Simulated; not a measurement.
Energy profile

The step: CH₃BBrF ([CH3][B]([F])[Br]) → CH₂BF ([CH2][B][F]) + HBr; bonds formed: Br2–H4; bonds broken: B1–Br2, C3–H4 (atoms numbered as in the saddle structure below).

```
atom    x (Å)    y (Å)    z (Å)
  B1  -0.5658   0.6030   0.1270
 Br2   1.7970   1.0564  -1.0213
  C3  -0.4600  -0.7976   0.1566
  H4   1.1398   0.0734  -0.0224
  F5  -0.8858   1.7961   0.4641
  H6  -0.0444  -1.3910  -0.6452
  H7  -0.9810  -1.3403   0.9412
```

Electronic energies by CCSD(T) at an estimated basis limit (MP2 extrapolated from triple and quadruple zeta, plus CCSD(T) − MP2 in triple zeta), on PBE0-D4/def2-TZVP structures; CH3BBrF, singlet; no counterpoise correction. Basis: def2-TZVPP and def2-QZVPP; cores frozen in the correlated methods. Filled d shells of the heavier atoms are correlated. The def2 sets are not built for correlating such inner shells, so the correlated values are less sure here. Extrapolation: Hartree–Fock as exp(−7.88 √X), correlation as X^−2.97.

**Question.** Give the profile in eV, counted from the start structure. (To be estimated.)

**Answer.** Computed:
```json
{"point": "start structure", "eV": "0.000"}
{"point": "saddle", "eV": "3.489"}
{"point": "end structure", "eV": "3.199"}
{"point": "separated: CH2BF (linked as [CH2][B][F]; B1, C3, F5, H6, H7; singlet) + HBr (Br2, H4; singlet)", "eV": "3.371"}
```

No T1 diagnostic of these runs exceeds 0.014.

For scale, one of the runs: CCSD(T)/def2-TZVPP, 183 basis functions, launched by `dft run in.yaml --threads 4 --pin off --events-out ev --progress --plain --max-ram 9574MiB`. The run took 69 s on 4 CPU threads of an Intel Xeon (shared host), with 2 GiB of host memory at its peak.
